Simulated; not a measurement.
Isolated molecules relaxed with PBE0-D4/def2-TZVP; ΔE leaves out vibrations. CCSD(T)/CBS is the MP2 limit (def2-TZVPP, def2-QZVPP) plus CCSD(T) − MP2 in def2-TZVPP, frozen cores. This one scheme is used for every species. DFT in def2-TZVPP. B3LYP here is the variant with VWN-RPA as its local correlation; programs differ in this. One conformer a species, not always the lowest.

Reaction (cleavage of the Si–B bond): `CB(C)[SiH2]Cl` + H–F → `F[SiH2]Cl` + `CBC`

| level | ΔE (kJ/mol) | difference from CCSD(T)/CBS |
| --- | --- | --- |
| PBE0-D4 | -137.4 | 13.3 |
| B3LYP-D4 | -153.1 | -2.4 |
| ωB97X-V | -154.2 | -3.5 |
| B2PLYP | -164.3 | -13.6 |
| PBE | -140.2 | 10.5 |
| PBE0 | -144.7 | 6.0 |
| B3LYP | -165.7 | -15.0 |
| HF/def2-TZVPP | -186.6 | -35.9 |
| MP2/def2-QZVPP | -156.4 | -5.7 |
| HF/CBS(def2) | -189.7 | -39.0 |
| CCSD(T)/CBS | -150.7 | 0 |

Largest T1 diagnostic among the species: 0.010.

The D4 term adds +12.6 kJ/mol with B3LYP and +7.3 kJ/mol with PBE0; it sums over pairs of atoms, weighted by their polarisabilities, and B3LYP, whose exchange is more repulsive, gets the larger term. In def2-TZVPP, CCSD(T) changes the Hartree–Fock value by +34.8 kJ/mol (the triples alone add +4.6 kJ/mol) and MP2 changes it by +30.6 kJ/mol.

CCSD(T)/CBS has its own doubt, a few kJ/mol and more with outer-core shells, so smaller differences from it don't rank the levels.

Wall times of runs on species here (2 to 13 atoms): PBE0-D4/def2-TZVPP single point (4 runs), 0.15 to 4.3 s each; MP2/def2-QZVPP single point (2 runs), 23 to 32 s each. They ran on 2 to 4 threads of AMD EPYC 7R13 or Arm Neoverse V1 (where recorded). Some hosts were shared, and the program was a development build.
